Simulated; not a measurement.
The numbers below are computed, except where a source is named.
The nobelium ion No4+, configuration [Rn] 5f11 7p1 (not the ground configuration). Level of theory: Dirac Kohn-Sham, PBEsol, spin-unpolarised, spherical densities, point nucleus; open shells fill j = l - 1/2 first (a radial shooting solver on a logarithmic mesh with Libxc functionals).

Spin-orbit splittings of the eigenvalues, e(l+1/2) - e(l-1/2), with zeta = 2 splitting/(2l+1) and mean radii in bohr:

shell  occ.  splitting (eV)  zeta (eV)  <r> j=l-1/2  <r> j=l+1/2
2p        6            6496       4331      0.03803      0.04975
3p        6            1537       1025       0.1168       0.1378
3d       10           289.9      115.9       0.1180       0.1240
4p        6           421.2      280.8       0.2665       0.3061
4d       10           73.67      29.47       0.2992       0.3104
4f       14           20.71      5.918       0.2921       0.2974
5p        6           111.6      74.40       0.5601       0.6421
5d       10           16.48      6.592       0.6964       0.7234
5f       11           2.702     0.7720       0.9409       0.9644
6p        6           20.03      13.35        1.272        1.493
6d        0           1.819     0.7278        1.929        2.010
7p        1           3.923      2.616        2.903        3.280

Timing: the run behind this took 0.35 s on one thread (processor not recorded).
